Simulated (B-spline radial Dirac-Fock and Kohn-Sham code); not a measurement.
## Two-hole binding energies of Pu⁶⁺

System: Pu⁶⁺, [Xe] 4f14 5d10 5f3 6s2 6p5.

The computed values come from a radial B-spline solver: relaxed Dirac-Fock hole states (ΔSCF) with Breit and QED corrections and a finite nucleus. U is the two-hole binding energy less the two single-hole energies, the effective repulsion of the holes after relaxation. Each two-hole energy is an average over J within one jj subconfiguration.

| holes | E(a) (eV) | E(b) (eV) | E(ab) (eV) | U (eV) |
| --- | --- | --- | --- | --- |
| 1s⁻² | 121867.4 | 121867.4 | 245849.8 | 2115.1 |
| 1s⁻¹ 3p3/2⁻¹ | 121867.4 | 4661.4 | 126685.5 | 156.7 |
| 2p1/2⁻¹ 2p3/2⁻¹ | 22353.2 | 18143.1 | 40848.8 | 352.5 |
| 2s⁻¹ 3d5/2⁻¹ | 23200.2 | 3866.9 | 27206.4 | 139.3 |
| 2p1/2⁻¹ 3d5/2⁻¹ | 22353.2 | 3866.9 | 26363.2 | 143.1 |
| 2p3/2⁻¹ 3p1/2⁻¹ | 18143.1 | 5645.3 | 23938.5 | 150.1 |
| 2p3/2⁻¹ 3d3/2⁻¹ | 18143.1 | 4061.6 | 22353.6 | 149.0 |
| 2p3/2⁻¹ 3d5/2⁻¹ | 18143.1 | 3866.9 | 22147.1 | 137.2 |
| 3d3/2⁻² | 4061.6 | 4061.6 | 8234.5 | 111.4 |
| 3d5/2⁻² | 3866.9 | 3866.9 | 7840.8 | 107.0 |
| 4d3/2⁻² | 940.1 | 940.1 | 1924.0 | 43.7 |
| 4d3/2⁻¹ 4d5/2⁻¹ | 940.1 | 892.3 | 1876.3 | 43.9 |
| 4f7/2⁻² | 513.0 | 513.0 | ? | ? |
| 5d3/2⁻² | 200.4 | 200.4 | 423.4 | 22.5 |

Q: Give the missing two-hole energy and U.

A: E(ab) = 1070.4 eV and U = 44.5 eV.
